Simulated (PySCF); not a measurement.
## C₆ coefficients of unlike pairs at PBE

Calculated with PySCF 2.14 from the dipole response of each species, C₆(A,B) = (3/π) ∫ α_A(iu) α_B(iu) du, in atomic units, from isotropic polarisabilities. For ions this is the dispersion term alone; charge-induced terms of lower order in 1/R come first.

```csv
species,configuration,basis,relativity,α (bohr³),C₆ (like pair)
C²⁺,[He] 2s2 (1S),"aug-cc-pCVTZ-DK with one added diffuse shell each of s, p, d, f type (8s7p5d3f)",spin-free X2C,4.208,6.472
At⁻,[Rn] (1S),"aug-cc-pVQZ-PP with one added diffuse shell each of s, p, d, f, g type with ECP60MDF (8s8p6d4f3g)",core potential,100.9,1585
Ti³⁺,[Ar] 3d1 (2D),aug-cc-pwCVTZ-DK (10s9p7d4f3g),spin-free X2C,2.333,6.035
Si,[Ne] 3s2 3p2 (3P),"x2c-QZVPPall with one added diffuse shell each of s, p, d, f type (10s7p5d3f1g)",spin-free X2C,41.66,342.8
```

(1) Estimate C₆ for Si with Ti³⁺.

No spin-orbit coupling is included.

The other pairs:

| pair | C₆ |
| --- | --- |
| At⁻, C²⁺ | 96.39 |
| Ti³⁺, C²⁺ | 5.453 |
| Si, At⁻ | 734.2 |
| Ti³⁺, At⁻ | 72.55 |
| Si, C²⁺ | 45.28 |

Results:

(1) The integral gives 33.54. The combination rule 2 C_A C_B / (C_A α_B/α_A + C_B α_A/α_B) gives 32.59 and the geometric mean 45.48.
